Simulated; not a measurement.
Reaction (ligand exchange at a Ga–O bond): `[GaH2][O][SbH2]` + `CNC` → `C[N](C)[GaH2]` + `[OH][SbH2]`

Program: an electronic-structure code. Geometries: PBE0-D4/def2-TZVP. ΔE: electronic, gas phase. CCSD(T)/CBS adds triple-zeta CCSD(T) − MP2 to the extrapolated MP2 energy (def2 sets, frozen cores). Functionals use def2-TZVPP. HSE06 is defined as in plane-wave codes. Elements past krypton have def2 core potentials. For Ga, Sb outer-core shells are correlated without core-valence functions, which leaves a few kJ/mol of doubt a bond. Scalar relativity is left out up to krypton.

Task: Is it downhill or uphill in electronic energy at CCSD(T)/CBS, and by how much? (An estimate is asked.)

Result: the program gave: Uphill: ΔE = +19.5 kJ/mol.

Task: What do these levels give: PBE-D4, revPBE-D4, r2SCAN-D4, B97M-V, PBE0-D4, HSE06-D4, PBE, HSE06, CAM-B3LYP, CCSD(T)/def2-SVP, CCSD(T)/def2-TZVPP, HF/def2-QZVPP? (Estimate.)

Result: The calculation gave: PBE-D4 16.6, revPBE-D4 15.4, r2SCAN-D4 20.9, B97M-V 26.8, PBE0-D4 20.5, HSE06-D4 20.6, PBE 18.4, HSE06 21.9, CAM-B3LYP 26.4, CCSD(T)/def2-SVP 27.8, CCSD(T)/def2-TZVPP 21.4, HF/def2-QZVPP 43.3 kJ/mol.

Largest T1 diagnostic among the species: 0.016.

Leaving LDA and LC-ωPBE aside and taking each functional with its dispersion term where it has one, the values, not all of them listed here, spread over 15.1 kJ/mol, from revPBE-D4 to BHLYP-D4. LDA lies −10.3 kJ/mol from PBE without D4. From PBE to PBE0 (25 % exact exchange), in def2-TZVPP and without D4, ΔE moves by +3.6 kJ/mol.

Wall-clock times of runs on species here (5 to 12 atoms): revPBE-D4/def2-TZVPP single point (4 runs), 1 to 2.7 s each; LC-wPBE/def2-TZVPP single point (3 runs), 1.2 to 3.8 s each; B97M-V/def2-TZVPP single point (4 runs), 4.3 to 11 s each; PBE0-D4/def2-TZVP vibrational analysis (4 runs), 27 s to 2.8 min each. They ran on 2 to 4 threads of Arm Neoverse V1 or Intel Xeon Platinum 8375C (where recorded). Some hosts were shared with other jobs. The program was a development build.
